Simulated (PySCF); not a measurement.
**Po²⁺: interval between two levels**

Po²⁺ [Xe] 4f14 5d10 6s2 6p2 [3P2, M_J = 2] → Po²⁺ [Xe] 4f14 5d10 6s1 6p3 [5S2, M_J = 2], as a difference of total energies. Calculation: PySCF 2.14, in x2c-TZVPall-2c (11s11p9d3f, 110 functions); the two-component X2C-1e Hamiltonian. Correlated levels: [Kr] 4d10 4f14 frozen; the 24 highest virtual spinors dropped. "Screened" scales the spin-orbit matrix elements by Boettger's factors to mimic the two-electron term; Breit and QED terms are absent.

| method | interval between two levels (cm⁻¹) |
| --- | --- |
| GHF (screened spin-orbit) | 59409 |
| GMP2 (screened spin-orbit) | 72581 |

The labels give the starting determinants; with spin-orbit coupling the two ends relaxed to ⟨J²⟩ = 6.01, ⟨L²⟩ = 4.11, ⟨S²⟩ = 1.30 and ⟨J²⟩ = 6.01, ⟨L²⟩ = 0.52, ⟨S²⟩ = 5.66.
